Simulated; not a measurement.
Th4+, 86 electrons, occupied as [Xe] 4f14 5d10 6s1 6p6 7p1 (not the ground configuration). Calculated with a radial shooting solver on a logarithmic mesh with Libxc functionals: Dirac Kohn-Sham, PBEsol, spin-unpolarised, spherical densities, point nucleus; open shells are shared between the two j in proportion to 2j + 1.

Unscreened Slater integrals over Kohn-Sham orbitals (eV). Large and small components are both included. Empty in this configuration: 6d3/2.

\begin{tabular}{lr}
integral & value \\ \hline
F0(7p3/2,7p3/2) & 6.5493 \\
F2(7p3/2,7p3/2) & 3.6445 \\
F0(7p3/2,7p1/2) & 6.7917 \\
G2(7p3/2,7p1/2) & 3.6108 \\
F0(7p3/2,6p3/2) & 7.9683 \\
F2(7p3/2,6p3/2) & 2.5954 \\
G0(7p3/2,6p3/2) & 0.46901 \\
G2(7p3/2,6p3/2) & 0.68273 \\
F0(7p3/2,6p1/2) & 8.0902 \\
G2(7p3/2,6p1/2) & 0.72547 \\
F0(7p3/2,6d3/2) & 7.6349 \\
F2(7p3/2,6d3/2) & 3.1238 \\
G1(7p3/2,6d3/2) & 1.2354 \\
G3(7p3/2,6d3/2) & 1.1184 \\
F0(7p1/2,7p1/2) & 7.0846 \\
F0(7p1/2,6p3/2) & 8.5128 \\
G2(7p1/2,6p3/2) & 0.77211 \\
F0(7p1/2,6p1/2) & 8.6522 \\
G0(7p1/2,6p1/2) & 0.49703 \\
F0(7p1/2,6d3/2) & 8.1226 \\
G1(7p1/2,6d3/2) & 1.9590 \\
F0(6p3/2,6p3/2) & 13.436 \\
F2(6p3/2,6p3/2) & 7.4168 \\
F0(6p3/2,6p1/2) & 14.075 \\
G2(6p3/2,6p1/2) & 7.4013 \\
F0(6p3/2,6d3/2) & 11.694 \\
F2(6p3/2,6d3/2) & 6.0490 \\
G1(6p3/2,6d3/2) & 7.0482 \\
G3(6p3/2,6d3/2) & 4.4865 \\
F0(6p1/2,6p1/2) & 14.872 \\
F0(6p1/2,6d3/2) & 12.049 \\
G1(6p1/2,6d3/2) & 5.8765 \\
F0(6d3/2,6d3/2) & 10.590 \\
F2(6d3/2,6d3/2) & 5.7760 \\
\end{tabular}

Run time: the calculation behind this took 0.29 s of wall time on one thread (processor not recorded).
